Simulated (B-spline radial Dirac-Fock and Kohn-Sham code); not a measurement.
## Subshell cross sections of Rf, photon energy 400 eV

System: atomic rutherfordium, configuration [Rn] 5f14 6d2 7s2 (predicted ground configuration).

Method: Dirac-Hartree-Slater photoionisation with all multipoles and Dirac-Fock thresholds. Computed with a radial finite-basis atomic code. The asymmetry parameter β is from the dipole term alone. Kinetic energies are from the vacuum level. Open shells are spread statistically over j, without multiplet splitting.

The last column is dσ/dΩ = σ/(4π) · [1 − (β/2) P₂(cos θ)] at θ = 90° from the beam of unpolarised light.

```csv
subshell,electrons,binding (eV),kinetic (eV),σ (kb),β,dσ/dΩ (kb/sr)
5p3/2,4,333.8,66.21,224,-0.75,14.5
5d3/2,4,197.0,203.0,92.2,-0.53,6.37
5d5/2,6,178.5,221.5,162,-0.72,10.6
5f5/2,6,22.98,377.0,159,-0.35,11.5
5f7/2,8,20.08,379.9,?,?,?
6s,2,86.34,313.7,17.4,0.05,1.40
6p1/2,2,55.10,344.9,16.7,0.35,1.44
6p3/2,4,33.79,366.2,41.4,-0.06,3.25
6d3/2,0.8,4.85,395.2,1.68,-0.73,0.109
6d5/2,1.2,4.33,395.7,2.77,-0.18,0.211
7s,2,6.98,393.0,1.93,0.23,0.162
```

Question: What are σ and β for 5f7/2?

Answer: σ = 232 kb, the largest of all subshells and 24 % of the total, and β = -0.23, which gives dσ/dΩ = 17.4 kb/sr.
